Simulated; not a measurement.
Cm85+, configuration [Ne] 3s1 (the NIST ground configuration). Method: scalar-relativistic Kohn-Sham, PBE, spin-polarised, spherical densities, finite nucleus; open shells are filled with parallel spins first (spin-orbit coupling, left out, can overturn this in heavy ions); Fermi nuclear charge, rms radius 5.8153 fm; computed with a radial shooting solver on a logarithmic mesh with Libxc functionals.

Radial electron density D(r) = 4 pi r^2 rho(r):

```
   r/bohr * D(r) (the largest magnitude, 157, reaches the edge; | marks zero)
0.0009887 |        *
 0.001227 |           *
 0.001511 |               *
 0.001875 |                   *
 0.002309 |                       *
 0.002865 |                             *
 0.003556 |                                   *
 0.004378 |                                        *
 0.005434 |                                            *
 0.006744 |                                               *
 0.008303 |                                               *
  0.01031 |                                             *
  0.01279 |                                         *
  0.01575 |                                      *
  0.01954 |                                      *
  0.02406 |                                         *
  0.02986 |                                                 *
  0.03706 |                                                      *
  0.04563 |                                                    *
  0.05664 |                                         *
  0.07029 |                         *
  0.08654 |             *
   0.1074 |      *
   0.1333 |   *
   0.1641 | *
   0.2037 |*
   0.2508 *
   0.3113 *
   0.3863 *
```

D(r) has 2 maxima, at r = 0.00766, 0.0395 bohr, and minima at 0.0179 bohr, inside which lie 1.94 electrons.

Run time: the calculation behind this took 0.09 s on one thread (processor not recorded).
